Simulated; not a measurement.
Lr19+, 84 electrons, occupied as [Hg] 5f4. Calculated with a radial shooting solver on a logarithmic mesh with Libxc functionals: scalar-relativistic Kohn-Sham, LB94 model potential, spin-polarised, spherical densities, finite nucleus; open shells are filled with parallel spins first (spin-orbit coupling, left out, can overturn this in heavy ions); Fermi nuclear charge, rms radius 5.95 fm (estimated from 0.836 A^(1/3) + 0.57 fm).

Radial electron density D(r) = 4 pi r^2 rho(r):

r (bohr),D(r) (e/bohr),spin D(r)
0.002236,92.36,-0.000284
0.002582,103.8,-0.000314
0.002958,114.7,-0.000342
0.003389,125.4,-0.000370
0.003914,135.7,-0.000397
0.004485,144.1,-0.000423
0.005138,150.5,-0.000452
0.005886,154.5,-0.000488
0.006798,155.7,-0.000543
0.007788,153.8,-0.000626
0.008923,149.5,-0.000755
0.01031,143.4,-0.000968
0.01181,137.7,-0.00126
0.01353,134.1,-0.00167
0.01562,134.9,-0.00222
0.0179,141.5,-0.00282
0.0205,154.2,-0.00343
0.02349,171.3,-0.00392
0.02713,190.6,-0.00405
0.03108,204.7,-0.00351
0.03561,210.2,-0.00180
0.04113,204.4,0.00234
0.04712,190.3,0.0106
0.05398,174.9,0.0273
0.06234,166.8,0.0638
0.07142,172.3,0.131
0.08183,188.1,0.253
0.09375,203.1,0.457
0.1083,204.0,0.784
0.124,185.5,1.20
0.1421,157.3,1.66
0.1641,136.0,2.09
0.188,135.6,2.26
0.2154,148.0,2.07
0.2488,154.8,1.44
0.285,140.8,0.632
0.3266,110.2,0.0379
0.3741,79.01,0.140
0.4321,59.81,1.31
0.495,54.59,3.23
0.5672,52.75,5.26
0.655,46.43,6.63
0.7504,35.77,6.63
0.8597,24.00,5.45
0.9929,13.61,3.58
1.138,6.851,1.93
1.303,2.870,0.824
1.493,0.9481,0.269
1.724,0.2123,0.0587
1.976,0.03580,0.00972
2.263,0.003981,0.00108
2.614,0.0002306,0.0000635

D(r) has 4 maxima, at r = 0.00664, 0.0356, 0.102, 0.245 bohr, and minima at 0.0143, 0.0633, 0.176 bohr, inside which lie 1.81, 10.72, 30.30 electrons.

The calculation behind this took 0.37 s of wall time on one thread (processor not recorded).
